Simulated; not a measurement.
`[SiH3][CH2][AlH][Cl]` + HCl → `Cl[CH2][AlH][Cl]` + SiH₄  (substitution at a C–Si bond)

Calculated with an electronic-structure code (gas phase, PBE0-D4/def2-TZVP geometries, no zero-point term in ΔE). CBS: MP2 limit from def2 TZ/QZ plus the TZ coupled-cluster correction, frozen cores. This one scheme is used for every species. Functionals use def2-TZVPP. Each species was taken in one conformer, which may not be the lowest. Close contacts that the SMILES don't draw, and that count in the energies: Al···Cl 2.46 Å in `Cl[CH2][AlH][Cl]`.

CCSD(T)/CBS gives +74.9 kJ/mol.

Question: Another level gave +74.1 kJ/mol. Which?
A. BLYP/def2-TZVPP
B. MP2/def2-TZVPP
C. r2SCAN-D4/def2-TZVPP
D. B97M-V/def2-TZVPP

Answer: D. B97M-V 74.1, r2SCAN-D4 69.9, BLYP 62.5, MP2/def2-TZVPP 78.6 kJ/mol.

Largest T1 diagnostic among the species: 0.011.

From r2SCAN to r2SCAN0 (25 % exact exchange), in def2-TZVPP and without D4, ΔE moves by +3.7 kJ/mol. In def2-TZVPP, CCSD(T) changes the Hartree–Fock value by +4.8 kJ/mol (the triples alone add −1.8 kJ/mol) and MP2 changes it by +8.6 kJ/mol.

CCSD(T)/CBS has its own doubt, a few kJ/mol and more with outer-core shells, so smaller differences from it don't rank the levels.

Wall-clock times of runs on species here (2 to 10 atoms): PBE0-D4/def2-TZVPP single point (4 runs), 0.2 to 8.5 s each; PBE0-D4/def2-TZVP vibrational analysis (4 runs), 1.5 s to 5.2 min each. They ran on 2 threads of Arm Neoverse V1 or Intel Xeon Platinum 8259CL (where recorded). Some hosts were shared, so the times are rough. The program was a development build.
